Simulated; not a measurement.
The numbers below are computed, except where a source is named.
Sg V, configuration [Hg] 5f14 6p5 6d2 7s1 (not the ground configuration). Code: a radial shooting solver on a logarithmic mesh with Libxc functionals. Model: Dirac Kohn-Sham, LDA (Slater exchange, Perdew-Zunger correlation), spin-unpolarised, spherical densities, point nucleus; open shells fill j = l - 1/2 first.

Spin-orbit splittings of the eigenvalues, e(l+1/2) - e(l-1/2), with zeta = 2 splitting/(2l+1) and mean radii in bohr:

| shell | occ. | splitting (eV) | zeta (eV) | <r> j=l-1/2 | <r> j=l+1/2 |
|---|---|---|---|---|---|
| 2p | 6 | 7988 | 5325 | 0.03521 | 0.04758 |
| 3p | 6 | 1908 | 1272 | 0.1092 | 0.1313 |
| 3d | 10 | 346.6 | 138.7 | 0.1122 | 0.1184 |
| 4p | 6 | 531.5 | 354.3 | 0.2488 | 0.2900 |
| 4d | 10 | 90.22 | 36.09 | 0.2822 | 0.2935 |
| 4f | 14 | 25.90 | 7.399 | 0.2739 | 0.2792 |
| 5p | 6 | 145.8 | 97.18 | 0.5173 | 0.6018 |
| 5d | 10 | 21.08 | 8.432 | 0.6468 | 0.6740 |
| 5f | 14 | 3.756 | 1.073 | 0.8447 | 0.8669 |
| 6p | 5 | 26.51 | 17.68 | 1.166 | 1.397 |
| 6d | 2 | 2.290 | 0.9161 | 1.796 | 1.880 |
| 6f | 0 | 0.1689 | 0.04827 | 3.311 | 3.352 |
| 7p | 0 | ? | ? | 2.680 | 3.079 |
| 7d | 0 | 0.5843 | 0.2337 | 3.967 | 4.086 |

Estimate the 7p splitting.

Answer. 5.086 eV (zeta = 3.391 eV).

The run behind this needed 0.34 s of wall time on one thread (processor not recorded).
